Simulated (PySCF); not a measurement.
A geometry optimisation on `C[N+]#[C-]->[Pt]([C]#N)([C]#N)<-[C-]#[N+]C` (cis-Pt(CN)2(CNMe)2).

Method: PBE0-D3(BJ)/def2-SVP geometry optimisation, gas phase, def2 core potentials past Kr (PySCF 2.14.0). Start geometry: GFN2-xTB. A driver script takes a list of jobs; this job's settings line and coordinates (Å) are shown.

Input:
```
{"job": {"xc": "PBE0", "basis": "def2-SVP", "d3": "d3bj", "grid": 1, "maxiter": 30, "shake": 0.03, "kind": "geom"}, "charge": 0, "multiplicity": 1}
Pt     0.714980     0.579190    -0.023350
C      2.591380     0.679730    -0.102570
N      3.695340     0.627160    -0.153960
C      0.767460     2.618450    -0.063000
N      0.584130     3.738680    -0.091790
C     -1.288840     0.926110     0.021780
N     -2.315090     1.362080     0.072800
C     -3.549740     1.982790     0.106860
H     -3.477550     3.066080     0.228440
H     -4.139040     1.610040     1.037170
H     -4.187370     1.692570    -0.747050
C      0.943430    -1.270840    -0.009900
N      1.298980    -2.309840    -0.065520
C      1.931050    -3.586010    -0.024200
H      3.052490    -3.505460    -0.063830
H      1.655630    -4.102600    -0.907800
H      1.694230    -4.108720     0.846170
```

**Question.** Give the output.

**Answer.** 
```
step   0  E = -569.67753046  max force = 0.191623
step   1  E = -569.72096417  max force = 0.021245
step   2  E = -569.72348809  max force = 0.016294
step   3  E = -569.72538079  max force = 0.012160
step   4  E = -569.72600409  max force = 0.004559
step   5  E = -569.72626568  max force = 0.001876
step   6  E = -569.72636020  max force = 0.002356
step   7  E = -569.72637495  max force = 0.000769
step   8  E = -569.72637633  max force = 0.000161
optimisation converged
```

Energies in Eh; «max force» is the largest Cartesian gradient component in Eh/bohr.

**Question.** How much energy does the optimisation release, in kJ/mol?

**Answer.** E(step 0) − E(last step) = 0.048846 Eh, which is 128.2 kJ/mol.

**Question.** Give the first gradient maximum in eV/Å.

**Answer.** With 1 Eh/bohr = 51.422 eV/Å, 9.854 eV/Å.

In short: final energy -569.72638 Eh after 8 steps; dipole 14.89 D.

**Question.** Where do the atoms end?

**Answer.** 0.399 Å rms from the input after alignment:
```
atom  x, y, z in Å
Pt1    0.9207    0.9205   -0.0472
C2     2.9130    0.9130   -0.1420
N3     4.0716    0.8325   -0.1967
C4     0.9265    2.9151   -0.0747
N5     0.8571    4.0756   -0.0886
C6    -1.0441    1.0652    0.0438
N7    -2.1898    1.2531    0.0936
C8    -3.5561    1.5822    0.1487
H9    -3.6647    2.6746    0.2094
H10   -4.0173    1.1222    1.0340
H11   -4.0653    1.2175   -0.7547
C12    1.0544   -1.0473   -0.0297
N13    1.2370   -2.1949   -0.0280
C14    1.5653   -3.5626   -0.0270
H15    2.6585   -3.6737   -0.0615
H16    1.1234   -4.0544   -0.9051
H17    1.1812   -4.0392    0.8860
```

**Question.** How long does this job take on Arm Neoverse V1, one thread, no GPU, shared host? And the peak memory of the process?

**Answer.** About 4.2 min, with 0.99 GiB resident at the peak, the Python interpreter and its libraries included.
Labels such as C1 count atoms from 1, the log's own numbers from 0.
